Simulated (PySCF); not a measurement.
# ¹⁵N chemical shifts

All values are calculated (PySCF): GFN2-xTB geometry, shieldings: GIAO PBE0/pcSseg-1. Rapidly exchanging positions averaged, non-relativistic Hamiltonian, gas phase, one conformer.

Shieldings were converted by a linear fit to measured shifts: ¹⁵N: δ = -148.07 − 0.921σ (rms 6.3 ppm, 71 shifts vs CH3NO2, solution or neat liquid). A few per cent of atoms miss by over 2 rms, more outside the fitted compound classes.

(1) Give the ¹⁵N shifts of `CO[C@@H](C)C(=O)N(C)C`, `Fc1ccc([SiH3])nc1`, `C=C/C(F)=C\C#CC#N`, `N#CC1=C[C@@H]2C=C(F)[C@H]12`, `c1ccc(-c2cnns2)cc1`.

(2) Match the shifts -29.8, -101.2, -283.3, -401.6 ppm to `N#CC1=CC[Si@H](F)C1`, `CCOCC(=O)N(C)C`, `NP`, `C=N`.

## Answers

(1) 
| compound | environment | δ (ppm) |
| --- | --- | --- |
| CO[C@@H](C)C(=O)N(C)C | amide-type nitrogen | -284.6 |
| Fc1ccc([SiH3])nc1 | pyridine-type ring nitrogen | -33.7 |
| C=C/C(F)=C\C#CC#N | nitrile nitrogen | -97.2 |
| N#CC1=C[C@@H]2C=C(F)[C@H]12 | nitrile nitrogen | -86.6 |
| [cH:1]1[cH:2][cH:3][c:4](-[c:5]2[cH:6][n:7][n:8][s:9]2)[cH:10][cH:11]1 | N7: pyridine-type nitrogen of an azole | 46.8 |
| [cH:1]1[cH:2][cH:3][c:4](-[c:5]2[cH:6][n:7][n:8][s:9]2)[cH:10][cH:11]1 | N8: pyridine-type nitrogen of an azole | 18.9 |

(2) -29.8: C=N (imine nitrogen); -101.2: N#CC1=CC[Si@H](F)C1 (nitrile nitrogen); -283.3: CCOCC(=O)N(C)C (amide-type nitrogen); -401.6: NP (nitrogen bonded to P, 2 H).

Timing: 9 timed runs behind this (PBE0/pcSseg-1 NMR shielding; inputs of 5 to 22 atoms) took 1.9 s to 2 min of wall time each (median 43 s), on one thread of various Arm Neoverse and Intel Xeon processors (where recorded). Some hosts were shared with other jobs, which can slow a run.
